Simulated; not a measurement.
Values are calculated unless marked as measured or tabulated.
All-electron atom: Al11+ in [He]. Code: a radial shooting solver on a logarithmic mesh with Libxc functionals. Model: non-relativistic Kohn-Sham, r2SCAN, spin-polarised, spherical densities, point nucleus; meta-GGA in the generalised Kohn-Sham scheme.

Normalised radial functions P(r) = r R(r), r in bohr:

r             1s
0.006584  0.5527
0.008237  0.6767
0.01039   0.8299
0.013     1.0038
0.01639   1.2114
0.02067   1.4453
0.02586   1.6907
0.03261   1.9541
0.0408    2.1997
0.05145   2.4188
0.06437   2.5642
0.08118   2.6088
0.1024    2.5125
0.1281    2.2702
0.1615    1.8784
0.2021    1.4128
0.2548    0.9215
0.3188    0.5197
0.4021    0.2332

1s: eigenvalue -2012.5 eV, 0 radial nodes, <r> = 0.119 bohr, 90 % of the charge inside 0.212 bohr.

Cost: the run behind this took 0.05 s on one thread (processor not recorded).
